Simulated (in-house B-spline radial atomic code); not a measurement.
Successive ionisation energies of hassium; each step leads to the configuration of the next row (after the last: [Ar] 3d10 4s2 4p3). NIST's values go from ground level to ground level; the uncertainty of those that are theory runs from under 0.1 % in few-electron ions to several per cent in heavy many-electron ones. Computed with an all-electron radial atomic-structure program (B-spline basis): non-relativistic Hartree-Fock, average of the configuration, point nuclei.

For ions that NIST doesn't list, the configuration is carried over from the isoelectronic series.

This level leaves out relativity, spin-orbit splitting included, which matters for heavy ions.

```
  ion      configuration  ionisation energy (eV)  tabulated value (eV)    tabulated kind  computed minus tabulated (eV)  highest orbital  largest mean radius (bohr)
Hs55+      [Kr] 4d10 4f7                  3316.3                     -                 -                              -               4f                     0.28271
Hs56+      [Kr] 4d10 4f6                  3410.0                     -                 -                              -               4f                     0.28162
Hs57+      [Kr] 4d10 4f5                  3504.6                     -                 -                              -               4f                     0.28053
Hs58+      [Kr] 4d10 4f4                  3600.2                     -                 -                              -               4f                     0.27944
Hs59+      [Kr] 4d10 4f3                  3696.8                     -                 -                              -               4f                     0.27836
Hs60+      [Kr] 4d10 4f2                  3794.4                     -                 -                              -               4f                     0.27728
Hs61+      [Kr] 4d10 4f1                  3892.9                     -                 -                              -               4f                     0.27621
Hs62+          [Kr] 4d10                  4351.1                  4339  tabulated theory                             12               4d                     0.27514
Hs63+           [Kr] 4d9                  4440.0                  4425  tabulated theory                             15               4d                     0.27426
Hs64+           [Kr] 4d8                  4529.4                  4516  tabulated theory                             13               4d                      0.2734
Hs65+           [Kr] 4d7                  4619.5                  4610  tabulated theory                              9               4d                     0.27253
Hs66+           [Kr] 4d6                  4710.1                  4700  tabulated theory                             10               4d                     0.27167
Hs67+           [Kr] 4d5                  4801.3                  4790  tabulated theory                             11               4d                     0.27082
Hs68+           [Kr] 4d4                  4893.1                  5020  tabulated theory                           -127               4d                     0.26997
Hs69+           [Kr] 4d3                  4985.5                  5110  tabulated theory                           -125               4d                     0.26912
Hs70+           [Kr] 4d2                  5078.4                  5220  tabulated theory                           -142               4d                     0.26828
Hs71+           [Kr] 4d1                  5172.0                  5310  tabulated theory                           -138               4d                     0.26744
Hs72+  [Ar] 3d10 4s2 4p6                  5525.3                  5700  tabulated theory                           -175               4p                     0.26661
Hs73+  [Ar] 3d10 4s2 4p5                  5613.6                  5780  tabulated theory                           -166               4p                     0.26591
Hs74+  [Ar] 3d10 4s2 4p4                  5702.3                  5880  tabulated theory                           -178               4p                     0.26522
```

Run times: 21 timed runs behind this took 0.04 to 0.07 s of wall time each (median 0.06 s), on one thread (processor not recorded).
